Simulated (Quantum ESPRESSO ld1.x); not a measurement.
Values are calculated unless marked as measured or tabulated.
Isoelectronic series with 15 electrons, each ion in its NIST ground configuration. Level of theory: Dirac Kohn-Sham, LDA (Slater exchange, VWN5 correlation), spin-unpolarised, spherical densities, point nucleus; open shells fill j = l - 1/2 first (ld1.x of Quantum ESPRESSO 7.5). Total energies (hartree) and mean radii <r> (bohr) (* marks an orbital that is empty in some or all of the ions):

ion    configuration  E (hartree)  3d3/2*   3p3/2   3p1/2   3s1/2
Tb50+   [Ne] 3s2 3p3     -9216.32  0.1860  0.2160  0.2060  0.2184
Ho52+   [Ne] 3s2 3p3     -9856.47  0.1792  0.2084  0.1980  0.2102
Tm54+   [Ne] 3s2 3p3    -10522.28  0.1728  0.2012  0.1906  0.2025
Lu56+   [Ne] 3s2 3p3    -11214.40  0.1669  0.1945  0.1835  0.1952
Ta58+   [Ne] 3s2 3p3    -11933.55  0.1613  0.1882  0.1769  0.1883
Re60+   [Ne] 3s2 3p3    -12680.48  0.1561  0.1823  0.1706  0.1818
Ir62+   [Ne] 3s2 3p3    -13456.02  0.1511  0.1767  0.1647  0.1757
Au64+   [Ne] 3s2 3p3    -14261.06  0.1465  0.1714  0.1591  0.1698
Tl66+   [Ne] 3s2 3p3    -15096.59  0.1421  0.1664  0.1537  0.1642
Bi68+   [Ne] 3s2 3p3    -15963.66  0.1379  0.1617  0.1486  0.1589
At70+   [Ne] 3s2 3p3    -16863.45  0.1339  0.1572  0.1437  0.1538
Fr72+   [Ne] 3s2 3p3    -17797.23  0.1302  0.1529  0.1390  0.1490
Ac74+   [Ne] 3s2 3p3    -18766.40  0.1266  0.1489  0.1346  0.1443
Pa76+   [Ne] 3s2 3p3    -19772.52  0.1232  0.1450  0.1303  0.1398
Np78+   [Ne] 3s2 3p3    -20817.32  0.1199  0.1413  0.1261  0.1355
Am80+   [Ne] 3s2 3p3    -21902.70  0.1168  0.1377  0.1221  0.1314
Bk82+   [Ne] 3s2 3p3    -23030.80  0.1139  0.1343  0.1183  0.1273
Es84+   [Ne] 3s2 3p3    -24204.05  0.1110  0.1311  0.1146  0.1235

Time and hardware: 18 timed runs behind this took 0.57 to 1 s of wall time each (median 0.66 s), on one thread (processor not recorded).
